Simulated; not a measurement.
No IV, configuration [Rn] 5f13.

Method: Dirac Kohn-Sham, PBE, spin-unpolarised, spherical densities, finite nucleus; open shells fill j = l - 1/2 first; Fermi nuclear charge, rms radius 5.9 fm (estimated from 0.836 A^(1/3) + 0.57 fm); computed with a radial shooting solver on a logarithmic mesh with Libxc functionals.

Energy parts (hartree):
| part | energy |
|---|---|
| total | -36757.9846 |
| kinetic | 48008.8323 |
| electron-nucleus | -97585.5114 |
| Hartree | 13400.9994 |
| exchange-correlation | -582.3050 |

Orbitals (lengths in bohr, moments of r in powers of bohr; r(max) is where P^2 peaks):
orbital  occ.  eigenvalue (hartree)    r(max)      <r^2>       <r^4>      <r>
1s1/2       2             -5493.984  0.006636  0.0001930   1.109e-07  0.01162
2s1/2       2             -1069.656   0.04114   0.002789  0.00001418  0.04784
2p1/2       2             -1037.096   0.02831   0.001866   7.781e-06  0.03804
2p3/2       4             -798.7401   0.03864   0.003019  0.00001798  0.04974
3s1/2       2             -279.2944    0.1170    0.01816   0.0005041   0.1253
3p1/2       2             -263.9520    0.1074    0.01609   0.0004171   0.1169
3p3/2       4             -207.5710    0.1276    0.02209   0.0007648   0.1377
3d3/2       4             -183.4607   0.09730    0.01635   0.0004708   0.1180
3d5/2       6             -172.8022    0.1025    0.01792   0.0005551   0.1240
4s1/2       2             -75.95672    0.2592    0.08251    0.009740   0.2700
4p1/2       2             -68.73222    0.2540    0.08109    0.009625   0.2666
4p3/2       4             -53.29121    0.2920     0.1064     0.01640   0.3060
4d3/2       4             -41.91503    0.2784     0.1031     0.01622   0.2991
4d5/2       6             -39.20663    0.2888     0.1106     0.01863   0.3103
4f5/2       6             -24.21628    0.2400    0.09899     0.01689   0.2921
4f7/2       8             -23.45500    0.2445     0.1025     0.01803   0.2974
5s1/2       2             -18.40904    0.5250     0.3339      0.1556   0.5463
5p1/2       2             -15.37755    0.5343     0.3539      0.1776   0.5611
5p3/2       4             -11.31036    0.6093     0.4650      0.3075   0.6434
5d3/2       4              -6.87709    0.6420     0.5562      0.4633   0.6997
5d5/2       6              -6.27908    0.6651     0.6013      0.5431   0.7275
5f5/2       6              -1.38404    0.7738      1.194       2.871   0.9939
5f7/2       7              -1.29352    0.7904      1.276       3.337    1.026
6s1/2       2              -3.43334     1.095      1.599       3.674    1.196
6p1/2       2              -2.50897     1.180      1.959       5.686    1.321
6p3/2       4              -1.86013     1.395      2.801       11.69    1.579
6d3/2       0              -0.89373     1.841      5.608       50.34    2.217
6d5/2       0              -0.84951     1.937      6.151       60.11    2.323
7s1/2       0              -0.92364     2.622      9.071       115.7    2.860

The highest occupied level is 5f7/2 at -35.198 eV. The electron density at the nucleus is 1.449e+07 e/bohr^3. The density falls to 0.001 e/bohr^3 at r = 3.27 bohr.

Timing: the run behind this took 0.28 s (wall time) on one thread (processor not recorded).
